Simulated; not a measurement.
Exchange energies: the exact (Fock) value of the Kohn-Sham orbitals and density-functional approximations, in hartree. Species: No2+ [Rn] 5f14; Rn [Rn]; Ga3+ [Ar] 3d10; Yb [Xe] 4f14 6s2. Calculated with a radial shooting solver on a logarithmic mesh with Libxc functionals: non-relativistic Kohn-Sham, r2SCAN, spin-polarised, spherical densities, point nucleus; meta-GGA in the generalised Kohn-Sham scheme. Every spin shell is full or empty, so the densities are truly spherical. Functionals are evaluated on that one density, not self-consistently.

[
 {"functional": "exact", "No2+": "-511.601", "Rn": "-387.410", "Ga3+": "-72.8364", "Yb": "-275.890"},
 {"functional": "LDA", "No2+": "-494.34", "Rn": "-372.95", "Ga3+": "-68.599", "Yb": "-265.38"},
 {"functional": "B88", "No2+": "-512.01", "Rn": "-387.46", "Ga3+": "-72.970", "Yb": "-276.81"},
 {"functional": "PBEsol", "No2+": "-503.42", "Rn": "-380.45", "Ga3+": "-70.973", "Yb": "-271.34"},
 {"functional": "revPBE", "No2+": "-510.40", "Rn": "-386.21", "Ga3+": "-72.776", "Yb": "-275.91"},
 {"functional": "RPBE", "No2+": "-510.54", "Rn": "-386.33", "Ga3+": "-72.835", "Yb": "-276.02"},
 {"functional": "OPTX", "No2+": "-522.90", "Rn": "-394.84", "Ga3+": "-73.489", "Yb": "-281.37"},
 {"functional": "WC", "No2+": "-508.87", "Rn": "-384.89", "Ga3+": "-72.149", "Yb": "-274.77"},
 {"functional": "SOGGA", "No2+": "-503.39", "Rn": "-380.42", "Ga3+": "-70.956", "Yb": "-271.32"},
 {"functional": "B86b", "No2+": "-511.62", "Rn": "-387.20", "Ga3+": "-72.973", "Yb": "-276.66"},
 {"functional": "EV93", "No2+": "-508.83", "Rn": "-385.14", "Ga3+": "-73.066", "Yb": "-275.34"},
 {"functional": "APBE", "No2+": "-512.73", "Rn": "-388.11", "Ga3+": "-73.252", "Yb": "-277.39"},
 {"functional": "r2SCAN", "No2+": "-510.53", "Rn": "-386.55", "Ga3+": "-72.890", "Yb": "-276.01"},
 {"functional": "MS2", "No2+": "-508.26", "Rn": "-384.66", "Ga3+": "-72.629", "Yb": "-274.76"},
 {"functional": "TASK", "No2+": "-503.29", "Rn": "-380.44", "Ga3+": "-71.050", "Yb": "-270.94"}
]

Run times: 4 timed runs behind this took 0.24 to 0.48 s of wall time each, on one thread (processor not recorded).
